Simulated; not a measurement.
Isolated molecules relaxed with PBE0-D4/def2-TZVP; ΔE leaves out vibrations. CBS: MP2 limit from def2 TZ/QZ plus the TZ coupled-cluster correction, frozen cores. def2 core potentials past Kr. For In outer-core shells are correlated without core-valence functions, which leaves a few kJ/mol of doubt a bond. One conformer a species, not always the lowest.

Consider the ligand exchange at the In–C bond: `[InH2][C]1=NC1` + `CC(C)(C)N` → `CC(C)(C)[NH][InH2]` + `C1=NC1`.

| species | CCSD(T)/CBS(def2) energy (Eh) |
| --- | --- |
| `[InH2][C]1=NC1` | -322.91122 |
| `CC(C)(C)N` | -213.54812 |
| `CC(C)(C)[NH][InH2]` | -403.94606 |
| `C1=NC1` | -132.51911 |

Q: Work out ΔE.

A: ΔE = (-403.94606) + (-132.51911) − (-322.91122) − (-213.54812) = -0.00583 Eh = -15.3 kJ/mol.

Largest T1 diagnostic among the species: 0.014.

In def2-TZVPP, CCSD(T) changes the Hartree–Fock value by −20.1 kJ/mol (the triples alone add −3.6 kJ/mol) and MP2 changes it by −22.5 kJ/mol. Leaving LDA and LC-ωPBE aside and taking each functional with its dispersion term where it has one, the values, not all of them listed here, spread over 10.4 kJ/mol, from BLYP-D4 to HSE06-D4. LDA lies −12.4 kJ/mol from PBE without D4.

Wall times of runs on species here: PBE0-D4/def2-TZVP vibrational analysis (3 runs), 30 s to 5.1 min each. They ran on 2 to 4 threads of Arm Neoverse V1 (where recorded). Some shared hosts; development build.
